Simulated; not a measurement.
Molecular dynamics of Cl2FGeH

Input file:

```yaml
crystal:
  periodic: [false, false, false]
  atoms:
    - { symbol: Ge, position_ang: [-0.003734, -0.007053, -0.056576] }
    - { symbol: F, position_ang: [0.016217, 0.027403, 1.687546] }
    - { symbol: Cl, position_ang: [2.043991, 0.02311, -0.712096] }
    - { symbol: Cl, position_ang: [-1.001239, 1.781377, -0.712684] }
    - { symbol: H, position_ang: [-0.737335, -1.278137, -0.52099] }
basis:
  gaussian: { orbitals: def2-SVP }
hamiltonian:
  xc: pbe
md:
  timestep: 1.0
  n_steps: 250
  ensemble: nve
  temperature: 1000.0
  initial_velocities: maxwell_boltzmann
  seed: 831149
```

Run as:

```bash
$ dft run input.yaml --threads 2 --pin off --max-ram 3072MiB --backend cpu --events-out ev --progress --plain --runs-dir out
```

It starts from a relaxed structure.

Output, in part (one step line in 3, the closing report, with atoms numbered from 0):

```
md step     0: t =     0.00 fs  T =  1000.0 K  F+E_penalty+E_count = -84261.36280869 eV  E_kin = 0.387780 eV  conserved = -84260.97502870 eV  (25 SCF iters)
md step     3: t =     3.00 fs  T =   883.1 K  F+E_penalty+E_count = -84261.31604826 eV  E_kin = 0.342441 eV  conserved = -84260.97360747 eV  (25 SCF iters)
md step     6: t =     6.00 fs  T =   814.7 K  F+E_penalty+E_count = -84261.29048836 eV  E_kin = 0.315938 eV  conserved = -84260.97455050 eV  (25 SCF iters)
md step     9: t =     9.00 fs  T =   652.4 K  F+E_penalty+E_count = -84261.22693121 eV  E_kin = 0.252985 eV  conserved = -84260.97394664 eV  (25 SCF iters)
md step    12: t =    12.00 fs  T =   511.7 K  F+E_penalty+E_count = -84261.17182700 eV  E_kin = 0.198431 eV  conserved = -84260.97339556 eV  (25 SCF iters)
md step    15: t =    15.00 fs  T =   540.2 K  F+E_penalty+E_count = -84261.18400139 eV  E_kin = 0.209491 eV  conserved = -84260.97451038 eV  (26 SCF iters)
md step    18: t =    18.00 fs  T =   486.9 K  F+E_penalty+E_count = -84261.16236624 eV  E_kin = 0.188825 eV  conserved = -84260.97354092 eV  (25 SCF iters)
md step    21: t =    21.00 fs  T =   549.7 K  F+E_penalty+E_count = -84261.18757978 eV  E_kin = 0.213158 eV  conserved = -84260.97442148 eV  (26 SCF iters)
md step    24: t =    24.00 fs  T =   542.7 K  F+E_penalty+E_count = -84261.18495720 eV  E_kin = 0.210467 eV  conserved = -84260.97449005 eV  (25 SCF iters)
md step    27: t =    27.00 fs  T =   409.0 K  F+E_penalty+E_count = -84261.13222579 eV  E_kin = 0.158618 eV  conserved = -84260.97360781 eV  (26 SCF iters)
md step    30: t =    30.00 fs  T =   376.8 K  F+E_penalty+E_count = -84261.12071969 eV  E_kin = 0.146115 eV  conserved = -84260.97460468 eV  (26 SCF iters)
md step    33: t =    33.00 fs  T =   209.0 K  F+E_penalty+E_count = -84261.05502588 eV  E_kin = 0.081045 eV  conserved = -84260.97398135 eV  (26 SCF iters)
md step    36: t =    36.00 fs  T =   100.8 K  F+E_penalty+E_count = -84261.01266695 eV  E_kin = 0.039081 eV  conserved = -84260.97358589 eV  (26 SCF iters)
md step    39: t =    39.00 fs  T =   147.4 K  F+E_penalty+E_count = -84261.03159051 eV  E_kin = 0.057166 eV  conserved = -84260.97442497 eV  (26 SCF iters)
md step    42: t =    42.00 fs  T =   137.3 K  F+E_penalty+E_count = -84261.02666213 eV  E_kin = 0.053251 eV  conserved = -84260.97341095 eV  (26 SCF iters)
md step    45: t =    45.00 fs  T =   295.8 K  F+E_penalty+E_count = -84261.08894498 eV  E_kin = 0.114707 eV  conserved = -84260.97423843 eV  (26 SCF iters)
md step    48: t =    48.00 fs  T =   397.6 K  F+E_penalty+E_count = -84261.12873468 eV  E_kin = 0.154167 eV  conserved = -84260.97456815 eV  (26 SCF iters)
md step    51: t =    51.00 fs  T =   384.9 K  F+E_penalty+E_count = -84261.12289689 eV  E_kin = 0.149245 eV  conserved = -84260.97365192 eV  (25 SCF iters)
md step    54: t =    54.00 fs  T =   425.9 K  F+E_penalty+E_count = -84261.13983587 eV  E_kin = 0.165158 eV  conserved = -84260.97467744 eV  (26 SCF iters)
md step    57: t =    57.00 fs  T =   329.3 K  F+E_penalty+E_count = -84261.10119039 eV  E_kin = 0.127701 eV  conserved = -84260.97348920 eV  (25 SCF iters)
md step    60: t =    60.00 fs  T =   374.0 K  F+E_penalty+E_count = -84261.11880996 eV  E_kin = 0.145020 eV  conserved = -84260.97379004 eV  (26 SCF iters)
md step    63: t =    63.00 fs  T =   486.9 K  F+E_penalty+E_count = -84261.16329417 eV  E_kin = 0.188813 eV  conserved = -84260.97448126 eV  (25 SCF iters)
md step    66: t =    66.00 fs  T =   555.1 K  F+E_penalty+E_count = -84261.18849245 eV  E_kin = 0.215257 eV  conserved = -84260.97323526 eV  (25 SCF iters)
md step    69: t =    69.00 fs  T =   794.1 K  F+E_penalty+E_count = -84261.28285987 eV  E_kin = 0.307940 eV  conserved = -84260.97492013 eV  (26 SCF iters)
md step    72: t =    72.00 fs  T =   848.0 K  F+E_penalty+E_count = -84261.30285783 eV  E_kin = 0.328851 eV  conserved = -84260.97400702 eV  (26 SCF iters)
md step    75: t =    75.00 fs  T =   888.0 K  F+E_penalty+E_count = -84261.31825966 eV  E_kin = 0.344360 eV  conserved = -84260.97389974 eV  (25 SCF iters)
md step    78: t =    78.00 fs  T =   940.9 K  F+E_penalty+E_count = -84261.33987807 eV  E_kin = 0.364880 eV  conserved = -84260.97499808 eV  (26 SCF iters)
md step    81: t =    81.00 fs  T =   773.6 K  F+E_penalty+E_count = -84261.27341236 eV  E_kin = 0.300001 eV  conserved = -84260.97341126 eV  (26 SCF iters)
md step    84: t =    84.00 fs  T =   731.4 K  F+E_penalty+E_count = -84261.25800722 eV  E_kin = 0.283636 eV  conserved = -84260.97437164 eV  (26 SCF iters)
md step    87: t =    87.00 fs  T =   663.0 K  F+E_penalty+E_count = -84261.23105787 eV  E_kin = 0.257089 eV  conserved = -84260.97396880 eV  (26 SCF iters)
md step    90: t =    90.00 fs  T =   613.8 K  F+E_penalty+E_count = -84261.21146815 eV  E_kin = 0.238002 eV  conserved = -84260.97346611 eV  (25 SCF iters)
md step    93: t =    93.00 fs  T =   707.1 K  F+E_penalty+E_count = -84261.24883987 eV  E_kin = 0.274204 eV  conserved = -84260.97463584 eV  (26 SCF iters)
md step    96: t =    96.00 fs  T =   658.8 K  F+E_penalty+E_count = -84261.22930537 eV  E_kin = 0.255472 eV  conserved = -84260.97383381 eV  (26 SCF iters)
md step    99: t =    99.00 fs  T =   629.5 K  F+E_penalty+E_count = -84261.21843429 eV  E_kin = 0.244107 eV  conserved = -84260.97432771 eV  (24 SCF iters)
md step   102: t =   102.00 fs  T =   531.1 K  F+E_penalty+E_count = -84261.18029905 eV  E_kin = 0.205945 eV  conserved = -84260.97435409 eV  (26 SCF iters)
md step   105: t =   105.00 fs  T =   345.6 K  F+E_penalty+E_count = -84261.10742209 eV  E_kin = 0.134014 eV  conserved = -84260.97340812 eV  (25 SCF iters)
md step   108: t =   108.00 fs  T =   321.8 K  F+E_penalty+E_count = -84261.09910692 eV  E_kin = 0.124803 eV  conserved = -84260.97430369 eV  (26 SCF iters)
md step   111: t =   111.00 fs  T =   243.7 K  F+E_penalty+E_count = -84261.06845593 eV  E_kin = 0.094487 eV  conserved = -84260.97396880 eV  (25 SCF iters)
md step   114: t =   114.00 fs  T =   229.6 K  F+E_penalty+E_count = -84261.06266980 eV  E_kin = 0.089044 eV  conserved = -84260.97362611 eV  (25 SCF iters)
md step   117: t =   117.00 fs  T =   330.2 K  F+E_penalty+E_count = -84261.10277280 eV  E_kin = 0.128063 eV  conserved = -84260.97471026 eV  (26 SCF iters)
md step   120: t =   120.00 fs  T =   277.3 K  F+E_penalty+E_count = -84261.08113972 eV  E_kin = 0.107519 eV  conserved = -84260.97362040 eV  (26 SCF iters)
md step   123: t =   123.00 fs  T =   319.7 K  F+E_penalty+E_count = -84261.09814394 eV  E_kin = 0.123977 eV  conserved = -84260.97416708 eV  (26 SCF iters)
md step   126: t =   126.00 fs  T =   310.6 K  F+E_penalty+E_count = -84261.09515537 eV  E_kin = 0.120459 eV  conserved = -84260.97469666 eV  (26 SCF iters)
md step   129: t =   129.00 fs  T =   172.2 K  F+E_penalty+E_count = -84261.04006771 eV  E_kin = 0.066786 eV  conserved = -84260.97328174 eV  (25 SCF iters)
md step   132: t =   132.00 fs  T =   193.7 K  F+E_penalty+E_count = -84261.04963881 eV  E_kin = 0.075125 eV  conserved = -84260.97451405 eV  (26 SCF iters)
md step   135: t =   135.00 fs  T =   149.2 K  F+E_penalty+E_count = -84261.03138954 eV  E_kin = 0.057862 eV  conserved = -84260.97352706 eV  (25 SCF iters)
md step   138: t =   138.00 fs  T =   240.3 K  F+E_penalty+E_count = -84261.06682274 eV  E_kin = 0.093178 eV  conserved = -84260.97364513 eV  (25 SCF iters)
md step   141: t =   141.00 fs  T =   430.1 K  F+E_penalty+E_count = -84261.14145028 eV  E_kin = 0.166790 eV  conserved = -84260.97466048 eV  (26 SCF iters)
md step   144: t =   144.00 fs  T =   496.7 K  F+E_penalty+E_count = -84261.16608341 eV  E_kin = 0.192610 eV  conserved = -84260.97347362 eV  (26 SCF iters)
md step   147: t =   147.00 fs  T =   645.6 K  F+E_penalty+E_count = -84261.22515362 eV  E_kin = 0.250351 eV  conserved = -84260.97480242 eV  (26 SCF iters)
md step   150: t =   150.00 fs  T =   622.2 K  F+E_penalty+E_count = -84261.21531887 eV  E_kin = 0.241278 eV  conserved = -84260.97404087 eV  (26 SCF iters)
md step   153: t =   153.00 fs  T =   579.1 K  F+E_penalty+E_count = -84261.19818715 eV  E_kin = 0.224582 eV  conserved = -84260.97360547 eV  (26 SCF iters)
md step   156: t =   156.00 fs  T =   638.3 K  F+E_penalty+E_count = -84261.22221439 eV  E_kin = 0.247511 eV  conserved = -84260.97470317 eV  (26 SCF iters)
md step   159: t =   159.00 fs  T =   562.1 K  F+E_penalty+E_count = -84261.19138606 eV  E_kin = 0.217959 eV  conserved = -84260.97342664 eV  (26 SCF iters)
md step   162: t =   162.00 fs  T =   640.6 K  F+E_penalty+E_count = -84261.22267540 eV  E_kin = 0.248426 eV  conserved = -84260.97424891 eV  (26 SCF iters)
md step   165: t =   165.00 fs  T =   717.6 K  F+E_penalty+E_count = -84261.25261002 eV  E_kin = 0.278285 eV  conserved = -84260.97432474 eV  (26 SCF iters)
md step   168: t =   168.00 fs  T =   718.0 K  F+E_penalty+E_count = -84261.25196957 eV  E_kin = 0.278421 eV  conserved = -84260.97354823 eV  (25 SCF iters)
md step   171: t =   171.00 fs  T =   831.5 K  F+E_penalty+E_count = -84261.29705689 eV  E_kin = 0.322428 eV  conserved = -84260.97462863 eV  (25 SCF iters)
md step   174: t =   174.00 fs  T =   786.2 K  F+E_penalty+E_count = -84261.27901109 eV  E_kin = 0.304857 eV  conserved = -84260.97415383 eV  (25 SCF iters)
md step   177: t =   177.00 fs  T =   705.2 K  F+E_penalty+E_count = -84261.24740022 eV  E_kin = 0.273467 eV  conserved = -84260.97393333 eV  (25 SCF iters)
md step   180: t =   180.00 fs  T =   646.7 K  F+E_penalty+E_count = -84261.22521848 eV  E_kin = 0.250790 eV  conserved = -84260.97442821 eV  (26 SCF iters)
md step   183: t =   183.00 fs  T =   502.9 K  F+E_penalty+E_count = -84261.16838811 eV  E_kin = 0.195027 eV  conserved = -84260.97336100 eV  (26 SCF iters)
md step   186: t =   186.00 fs  T =   533.0 K  F+E_penalty+E_count = -84261.18089700 eV  E_kin = 0.206704 eV  conserved = -84260.97419345 eV  (26 SCF iters)
md step   189: t =   189.00 fs  T =   527.6 K  F+E_penalty+E_count = -84261.17886132 eV  E_kin = 0.204603 eV  conserved = -84260.97425834 eV  (25 SCF iters)
md step   192: t =   192.00 fs  T =   502.1 K  F+E_penalty+E_count = -84261.16840499 eV  E_kin = 0.194702 eV  conserved = -84260.97370327 eV  (25 SCF iters)
md step   195: t =   195.00 fs  T =   536.8 K  F+E_penalty+E_count = -84261.18303065 eV  E_kin = 0.208179 eV  conserved = -84260.97485136 eV  (25 SCF iters)
md step   198: t =   198.00 fs  T =   379.9 K  F+E_penalty+E_count = -84261.12094178 eV  E_kin = 0.147325 eV  conserved = -84260.97361672 eV  (26 SCF iters)
md step   201: t =   201.00 fs  T =   324.0 K  F+E_penalty+E_count = -84261.09964334 eV  E_kin = 0.125628 eV  conserved = -84260.97401495 eV  (26 SCF iters)
md step   204: t =   204.00 fs  T =   268.8 K  F+E_penalty+E_count = -84261.07885362 eV  E_kin = 0.104235 eV  conserved = -84260.97461841 eV  (26 SCF iters)
md step   207: t =   207.00 fs  T =   129.9 K  F+E_penalty+E_count = -84261.02347196 eV  E_kin = 0.050359 eV  conserved = -84260.97311269 eV  (25 SCF iters)
md step   210: t =   210.00 fs  T =   207.5 K  F+E_penalty+E_count = -84261.05504540 eV  E_kin = 0.080451 eV  conserved = -84260.97459476 eV  (26 SCF iters)
md step   213: t =   213.00 fs  T =   207.4 K  F+E_penalty+E_count = -84261.05411155 eV  E_kin = 0.080429 eV  conserved = -84260.97368246 eV  (25 SCF iters)
md step   216: t =   216.00 fs  T =   295.9 K  F+E_penalty+E_count = -84261.08848082 eV  E_kin = 0.114755 eV  conserved = -84260.97372593 eV  (25 SCF iters)
md step   219: t =   219.00 fs  T =   455.1 K  F+E_penalty+E_count = -84261.15127812 eV  E_kin = 0.176495 eV  conserved = -84260.97478309 eV  (25 SCF iters)
md step   222: t =   222.00 fs  T =   450.5 K  F+E_penalty+E_count = -84261.14821454 eV  E_kin = 0.174709 eV  conserved = -84260.97350563 eV  (24 SCF iters)
md step   225: t =   225.00 fs  T =   521.8 K  F+E_penalty+E_count = -84261.17695888 eV  E_kin = 0.202342 eV  conserved = -84260.97461735 eV  (25 SCF iters)
md step   228: t =   228.00 fs  T =   480.4 K  F+E_penalty+E_count = -84261.16020093 eV  E_kin = 0.186300 eV  conserved = -84260.97390088 eV  (26 SCF iters)
md step   231: t =   231.00 fs  T =   471.8 K  F+E_penalty+E_count = -84261.15647550 eV  E_kin = 0.182970 eV  conserved = -84260.97350558 eV  (25 SCF iters)
md step   234: t =   234.00 fs  T =   599.8 K  F+E_penalty+E_count = -84261.20729619 eV  E_kin = 0.232606 eV  conserved = -84260.97469006 eV  (25 SCF iters)
md step   237: t =   237.00 fs  T =   599.8 K  F+E_penalty+E_count = -84261.20612067 eV  E_kin = 0.232603 eV  conserved = -84260.97351733 eV  (26 SCF iters)
md step   240: t =   240.00 fs  T =   718.8 K  F+E_penalty+E_count = -84261.25324272 eV  E_kin = 0.278752 eV  conserved = -84260.97449054 eV  (26 SCF iters)
md step   243: t =   243.00 fs  T =   761.7 K  F+E_penalty+E_count = -84261.26980591 eV  E_kin = 0.295378 eV  conserved = -84260.97442804 eV  (26 SCF iters)
md step   246: t =   246.00 fs  T =   693.1 K  F+E_penalty+E_count = -84261.24232797 eV  E_kin = 0.268764 eV  conserved = -84260.97356419 eV  (26 SCF iters)
md step   249: t =   249.00 fs  T =   738.3 K  F+E_penalty+E_count = -84261.26087234 eV  E_kin = 0.286284 eV  conserved = -84260.97458873 eV  (26 SCF iters)
md step   250: t =   250.00 fs  T =   734.3 K  F+E_penalty+E_count = -84261.25960031 eV  E_kin = 0.284762 eV  conserved = -84260.97483810 eV  (26 SCF iters)
Total energy: -84261.25962721 eV, -3096.5441769670 hartree
Atom 0 at     0.016440     0.022263    -0.056475 Å, force    -0.884119    -0.193806     1.437615 eV/Å
Atom 1 at     0.069674    -0.059252     1.745842 Å, force    -0.101852     0.359520    -1.336911 eV/Å
Atom 2 at     2.029366     0.009757    -0.679705 Å, force     0.666525     0.128609    -0.268677 eV/Å
Atom 3 at    -1.057004     1.780929    -0.778518 Å, force     0.337648    -0.364289     0.297532 eV/Å
Atom 4 at    -0.722946    -1.271818    -0.450829 Å, force    -0.018202     0.069966    -0.129558 eV/Å
Dipole moment:    -0.088042    -0.187536    -0.278234 e Å
```

The run went to its last step. The conserved energy stayed within 0.39 meV per atom of its start (net change 0.038 meV per atom), so the integration is sound. Over the second half the temperature averaged 0.50 of the 1000 K drawn at the start: a run that starts near a minimum puts about half its kinetic energy into the potential. A run of 0.25 ps of so small a system gives no equilibrium averages.

The same pairs are bonded in the first frame and the last. Pairs count as bonded within 1.25 times the sum of covalent radii (0.12 Å more for H–H).

Last frame:

```xyz
5
Properties=species:S:1:pos:R:3
Ge 0.016 0.022 -0.057
F 0.070 -0.059 1.746
Cl 2.029 0.010 -0.680
Cl -1.057 1.781 -0.778
H -0.723 -1.272 -0.451
```

Time of the run: 4.6 min on 2 threads of Arm Neoverse V1, on a shared host, peak memory 0.12 GiB.
